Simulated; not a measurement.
# One reagent, a row of partners

Insertion of a multiple bond into an element–hydrogen or element–carbon bond (the π bond opens): CH₃N ([CH2][NH]) meets different compounds of Al. Each row is one chosen step, not always the lowest open to these reactants.

Gas-phase electronic energies, without zero-point energy, by CCSD(T) at an estimated basis limit (MP2 extrapolated from triple and quadruple zeta, plus CCSD(T) − MP2 in triple zeta); the program, def2-TZVPP and QZVPP, frozen cores, on PBE0-D4/def2-TZVP structures. Extrapolation: Hartree–Fock as exp(−7.88 √X), correlation as X^−2.97. All energies, in kJ/mol, count from the separated reactants, without counterpoise correction; the start and end structures are the complexes reached by relaxing down from the saddle, and deeper ones may exist. Brackets give SMILES, or, where every atom is bracketed, only which atoms are joined. Steps whose reference was doubtful or whose search ended elsewhere are left out.

| reactants | products | broken | formed | start structure | saddle | end structure |
| --- | --- | --- | --- | --- | --- | --- |
| CH₃N ([CH2][NH]) + AlH₃ | CH₆AlN ([CH3][NH][AlH2]) | Al–H | Al–N, C–H | -127.9 | ? | -225.0 |
| CH₅Al ([CH3][AlH2]) + CH₃N ([CH2][NH]) | C₂H₈AlN ([CH3][CH2][NH][AlH2]) | Al–C | Al–N, C–C | -120.5 | 1.4 | -190.0 |
| CH₃AlCl₂ ([CH3][Al]([Cl])[Cl]) + CH₃N ([CH2][NH]) | C₂H₆AlCl₂N ([CH3][CH2][NH][Al]([Cl])[Cl]) | Al–C | Al–N, C–C | -142.0 | 7.0 | -175.4 |

Problem. What is the height of the saddle for CH₃N ([CH2][NH]) + AlH₃? (To be estimated.)

Solution. The calculation gives: -43.9 kJ/mol relative to the separated reactants, the lowest of the series; above its start structure the barrier is -43.9 − (-127.9) ≈ 84.0 kJ/mol.

T1 diagnostic: at most 0.018.

For scale, one of the runs: CCSD(T)/def2-TZVPP, 303 basis functions, launched by `dft run in.yaml --threads 8 --pin off --events-out ev --progress --plain --max-ram 19148MiB`. Time: 4.5 min of wall clock on 8 CPU threads of an Intel Xeon; the host was shared. Peak host memory: 10 GiB.
